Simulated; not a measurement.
The structure below was handed to an optimiser as a first guess. CH6F2Si2 (intended: SMILES FC(F)[SiH2][SiH3]), every atom displaced at random, sigma 0.45 A.

```xyz
11

F     -1.6975    -1.9584     0.1326
C     -2.6065    -0.6863    -0.4572
F     -1.5418    -1.4497    -0.6677
Si     0.0347     0.9634     0.6959
Si     2.2809    -0.0739    -0.1114
H     -2.3724     0.4414    -1.1973
H     -0.1995     1.8234    -1.5318
H     -0.6313     1.7837     1.1316
H      2.5965     1.1987     0.8497
H      2.8493    -0.9001    -0.9356
H      1.2876    -1.1423     2.0914
```
Charge 0, spin multiplicity 1.

Task: Does this structure survive relaxation with B3LYP (VWN5)/def2-TZVP, restricted, and what comes out?

Result: After 84 energy evaluations the energy has fallen by 3351.3 kJ/mol and it ends as separated H6Si2 + CF2 (closest contact F1···H11 3.9 Å), SMILES F[C]F.[SiH3][SiH3]. Against the start: No longer counted as bonds: F1–F3 (0.96 → 2.07 Å). Newly counted as bonds: F1–C2 (1.67 → 1.30 Å), Si4–H6 (3.11 → 1.48 Å), Si4–H7 (2.40 → 1.48 Å), Si5–H11 (2.64 → 1.48 Å). The end point (C1): very flat minimum (lowest mode 1 cm⁻¹; its symmetry is not resolved).

Final geometry:
```xyz
11

F     -2.3917    -2.3522     0.5565
C     -2.7042    -2.8922    -0.5884
F     -1.8459    -2.3953    -1.4351
Si     0.1289     1.8518     0.0104
Si     1.6072     0.0583     0.3565
H     -1.2081     1.3483    -0.3920
H      0.6388     2.7435    -1.0607
H     -0.0216     2.6459     1.2550
H      2.9443     0.5613     0.7583
H      1.7558    -0.7365    -0.8879
H      1.0965    -0.8330     1.4276
```

Another start of this set ends 226.1 kJ/mol lower at this level (the intended structure, SMILES FC(F)[SiH2][SiH3]; Cs). The multiplicity was held at 1; other spin states were not compared, and one may lie lower. Distances between the pieces and their soft modes are only loosely converged. Bonds are judged by distance (1.2 times the sum of covalent radii, 1.32 for bridging hydrogen, 1.5 where pieces are held stiffly; atoms across a flat four-ring of two O, N, S or halogen bridges, and doubly bridged s-block atoms, are not joined).
